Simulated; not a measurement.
System: GaO₂H₃, charge 0, singlet. GaO2H3 (SMILES [OH][GaH][OH]).
B3LYP-D3(BJ)/def2-TZVP minimum from the program:
```xyz
6

Ga    -0.2444    -0.1803    -0.1474
H     -1.3560    -1.0313    -0.8052
O      0.0161     1.5282    -0.6015
H      0.7394     1.9395    -0.1161
O      0.9076    -0.7368     1.1142
H      0.8029    -1.6524     1.3889
```

Hartree-Fock and CCSD correlation energies in hartree. Radicals and triplets start from unrestricted determinants; spin-orbit coupling is neglected. Correlated methods leave the cores frozen (noble-gas shells, and filled d and f shells in the p block). No relativity.

```json
[
 {"basis": "cc-pVTZ", "X": "3", "E(HF)": "-2074.87789", "E(corr, CCSD)": "-0.58419"},
 {"basis": "cc-pVQZ", "X": "4", "E(HF)": "-2074.89564", "E(corr, CCSD)": "-0.62360"},
 {"basis": "cc-pV5Z", "X": "5", "E(HF)": "-2074.89924", "E(corr, CCSD)": "withheld"}
]
```

Question: Fit E(corr) = E∞ + A/X³ to X = 3 and 4, predict X = 5, and compare with the run.

Answer: A = (-0.58419 - (-0.62360))/(1/27 - 1/64) = 1.8406; E∞ = -0.62360 - A/64 = -0.65236; at X = 5, E∞ + A/125 = -0.63763. The run gave -0.63743, 0.20 mEh above the prediction. The same form on X = 4 and 5 gives E∞ = -0.65194, 0.42 mEh above the first estimate.
